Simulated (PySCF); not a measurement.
Input for PySCF:
```python
from pyscf import gto, scf, dft, solvent

mol = gto.Mole()
mol.atom = '''
    C    -1.386485   -1.417653   -0.105980
    Si    0.050431   -0.320001    0.495140
    C     1.737544   -0.953339   -0.124091
    Cl   -0.236339    1.580814   -0.239476
    H    -2.345478   -1.042675    0.238276
    H    -1.279791   -2.437624    0.248832
    H    -1.412281   -1.441922   -1.194634
    H     1.756931   -0.970893   -1.213007
    H     2.549877   -0.315096    0.209896
    H     1.936121   -1.959655    0.230189
'''
mol.basis = '6-31g*'
mol.charge = 0
mol.spin = 1
mol.verbose = 4
mol.build()

mf = dft.UKS(mol)
mf.xc = 'b3lyp'
mf = mf.PCM()
mf.with_solvent.method = 'IEF-PCM'
mf.with_solvent.eps = 46.826
mf.kernel()
```

Q: Give the number of basis functions at the level B3LYP/6-31G*, IEF-PCM(dimethylsulfoxide) in PySCF.

A: 76

Q: What HOMO energy does B3LYP/6-31G*, IEF-PCM(dimethylsulfoxide) give?

A: -5.38 eV

Q: Predict the Mulliken (on the basis functions themselves) charges in atom order from B3LYP/6-31G*, IEF-PCM(dimethylsulfoxide).

A: C1 -0.68, Si2 0.52, C3 -0.68, Cl4 -0.30, H5 0.19, H6 0.19, H7 0.19, H8 0.19, H9 0.19, H10 0.19

Q: Predict the <S^2> from B3LYP/6-31G*, IEF-PCM(dimethylsulfoxide).

A: 0.751

Q: Give the nuclear repulsion energy at the level B3LYP/6-31G*, IEF-PCM(dimethylsulfoxide).

A: 205.9608 Eh

Q: Give the total energy at the level B3LYP/6-31G*, IEF-PCM(dimethylsulfoxide).

A: -22572.8483 eV

These values belong to the state on which the SCF converged, which isn't shown to be the lowest.

Q: Roughly what does it cost on one core?

A: around 18 core-seconds (rough).
